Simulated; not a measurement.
Results at the PBE0-D4/def2-TZVP geometry: size of the dipole moment (PBE/def2-TZVPP) 1.84 D; zero-point energy (PBE0-D4/def2-TZVP) 213.8 kJ/mol; ideal-gas entropy at 298 K and 1 bar (rigid rotor, harmonic PBE0-D4/def2-TZVP) 307 J/(mol·K).

Q: Which molecule gave them?
A. `O=C(Cl)C(F)(F)F`
B. `C[C](C)[O]` (triplet)
C. `BrP(Br)Br`
D. `Cc1ncc[nH]1`

A: B. The others give `BrP(Br)Br`: 0.29, 9.5, 348; `O=C(Cl)C(F)(F)F`: 0.83, 65.5, 345; `Cc1ncc[nH]1`: 3.54, 260.4, 312.

Wall times of runs on species here: PBE0-D4/def2-TZVP vibrational analysis (4 runs), 57 s to 3.1 min each. They ran on 2 to 4 threads of various AMD EPYC, Arm Neoverse and Intel Xeon processors, plus one NVIDIA H100 GPU for one of the runs. Shared hosts and GPUs; development build.
